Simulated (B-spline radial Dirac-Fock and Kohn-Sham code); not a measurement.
## Core-level shifts of polonium with charge state

The computed values come from a radial finite-basis atomic code: multi-electron Dirac-Fock with separately optimised hole states, Breit and Lamb-shift corrections added in first order. Each ion is free and in its tabulated ground configuration. The model has no electron correlation.

Reference: Po⁵⁺, [Xe] 4f14 5d10 6s1, with K 93161.2 eV, L2 16304.0 eV, N2 924.1 eV, N6 248.7 eV, O2 198.0 eV. Shifts from it, in eV (a dash: the subshell is empty, belongs to an open shell averaged over j, or its hole state is left out as unreliable):

| ion | configuration | K | L2 | N2 | N6 | O2 |
| --- | --- | --- | --- | --- | --- | --- |
| Po⁶⁺ | [Xe] 4f14 5d10 | +15.6 | +15.4 | +15.2 | +15.1 | +14.8 |
| Po⁷⁺ | [Xe] 4f14 5d9 | +38.3 | +38.2 | +37.2 | +37.1 | +34.6 |
| Po⁸⁺ | [Xe] 4f14 5d8 | +62.0 | +61.9 | +60.2 | +59.9 | +55.1 |
| Po⁹⁺ | [Xe] 4f14 5d7 | +86.7 | +86.7 | +84.0 | +83.6 | +76.2 |
| Po¹⁰⁺ | [Xe] 4f14 5d6 | +112.3 | +112.4 | +108.6 | +108.0 | +97.9 |
| Po¹¹⁺ | [Xe] 4f14 5d5 | +138.8 | +139.0 | +133.9 | +133.1 | +120.1 |
| Po¹²⁺ | [Xe] 4f14 5d4 | +166.2 | +166.4 | +159.9 | +159.0 | +142.7 |
| Po¹³⁺ | [Xe] 4f14 5d3 | +194.5 | +194.8 | +186.7 | +185.5 | +165.9 |
| Po¹⁴⁺ | [Xe] 4f14 5d2 | +223.7 | +224.0 | +214.2 | +212.7 | +189.5 |
| Po¹⁵⁺ | [Xe] 4f14 5d1 | +253.6 | +254.0 | +242.3 | +240.6 | +213.6 |
